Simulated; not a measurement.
# Two structures, one formula

The two ends of one reaction step of CH5Cl3Si, singlet (PBE0-D4/def2-TZVP).

A:

```xyz
10
angstrom
Si -1.3267 1.3751 0.2374
H -1.5267 0.0050 0.7265
Cl -1.0820 1.3505 -1.7778
Cl -2.9506 2.5012 0.7039
Cl 0.3210 2.1763 1.1112
H 0.3469 -1.9682 -0.3379
C 1.3122 -1.4809 -0.1999
H 1.4293 -0.6893 -0.9395
H 2.1075 -2.2150 -0.3257
H 1.3691 -1.0548 0.8016
```

B:

```tsv
atom	x (Å)	y (Å)	z (Å)
Si1	0.1027	1.1057	0.2177
H2	-2.1588	-1.4833	-1.0413
Cl3	-0.7663	1.3809	-1.6077
Cl4	-1.3762	0.9720	1.6138
Cl5	1.2330	2.7497	0.6378
H6	-2.2219	-2.1436	-0.6983
C7	1.1396	-0.4147	0.2192
H8	1.9265	-0.3301	-0.5330
H9	0.5220	-1.2856	-0.0085
H10	1.5994	-0.5511	1.2001
```

Computed with an electronic-structure code (basis: def2-TZVPP); correlated methods freeze the cores. B3LYP uses VWN-RPA correlation.

Problem. Which structure is lower at CCSD(T), and by how much? (Judge from chemistry; the value comes from the calculation.)

Solution. The calculation gives: A, by 13.2 kJ/mol (electronic energy, against the other). By their contacts, A is a complex of SiHCl₃ ([Cl][SiH]([Cl])[Cl]) + CH₄ and B is a complex of CH₃Cl₃Si ([CH3][Si]([Cl])([Cl])[Cl]) + H₂.

All methods give the same order:

```json
{"method": "SPW92", "E(B) − E(A) (kJ/mol)": "6.9"}
{"method": "PBE-D4", "E(B) − E(A) (kJ/mol)": "8.6"}
{"method": "BLYP-D4", "E(B) − E(A) (kJ/mol)": "11.1"}
{"method": "r2SCAN-D4", "E(B) − E(A) (kJ/mol)": "9.2"}
{"method": "B97M-V", "E(B) − E(A) (kJ/mol)": "13.0"}
{"method": "PBE0-D4", "E(B) − E(A) (kJ/mol)": "10.6"}
{"method": "B3LYP-D4", "E(B) − E(A) (kJ/mol)": "13.7"}
{"method": "r2SCAN0-D4", "E(B) − E(A) (kJ/mol)": "10.9"}
{"method": "BHLYP-D4", "E(B) − E(A) (kJ/mol)": "17.2"}
{"method": "CAM-B3LYP-D4", "E(B) − E(A) (kJ/mol)": "15.9"}
{"method": "wB97X-V", "E(B) − E(A) (kJ/mol)": "12.4"}
{"method": "wB97M-V", "E(B) − E(A) (kJ/mol)": "9.7"}
{"method": "B2PLYP", "E(B) − E(A) (kJ/mol)": "16.5"}
{"method": "PBE-QIDH", "E(B) − E(A) (kJ/mol)": "11.2"}
{"method": "RPA on PBE", "E(B) − E(A) (kJ/mol)": "15.9"}
{"method": "HF", "E(B) − E(A) (kJ/mol)": "31.8"}
{"method": "MP2", "E(B) − E(A) (kJ/mol)": "7.0"}
{"method": "CCSD", "E(B) − E(A) (kJ/mol)": "16.9"}
{"method": "CCSD(T)", "E(B) − E(A) (kJ/mol)": "13.2"}
```

No T1 diagnostic of these runs exceeds 0.009.

Labels in which every atom is bracketed show which atoms are joined, not bond orders.

For scale, one of the runs: CCSD(T)/def2-TZVPP, 269 basis functions, launched by `dft run in.yaml --threads 8 --pin off --events-out ev --progress --plain --max-ram 19148MiB`. The run took 2.3 min on 8 CPU threads of an Intel Xeon (shared host), with 6.2 GiB of host memory at its peak.
